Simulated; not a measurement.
System: SnI, charge 1, singlet. SnI+ (SMILES [Sn+][I]).
B3LYP-D3(BJ)/def2-TZVP minimum from the program:
```xyz
2

Sn     0.0000     0.0000    -1.3461
I      0.0000     0.0000     1.2699
```
Charge +1, spin multiplicity 1.

Total energies in def2-QZVPP, 10 correlated electrons, 18 frozen orbitals. Open shells are spin-unrestricted; no spin-orbit coupling. Cores are frozen in correlated methods (noble-gas shells, and filled d and f shells in the p block). Past Kr the def2 sets carry scalar-relativistic core potentials. Spin-orbit terms, left out, reach several kcal/mol for Br and I, and more for heavier atoms. The T1 diagnostic of ISn+ ([Sn+][I], singlet) is 0.022 from CCSD and 0.025 from CCSDT. The spin of ISn+ ([Sn+][I], singlet) was assumed, and the state is the lowest solution found for it.

```csv
method,program,energy (Eh),minus CCSDT(Q) (mEh)
HF,unnamed code,-509.82685,248.33
MP2,unnamed code,-510.04095,34.23
CCSD,unnamed code,-510.06044,14.73
CCSD(T),unnamed code,-510.07336,1.82
CCSDT(Q),unnamed code,-510.07518,0.00
```

Rough core times of the program's runs on a shared machine: CCSD(T) 30 s, CCSDT(Q) 10 min.
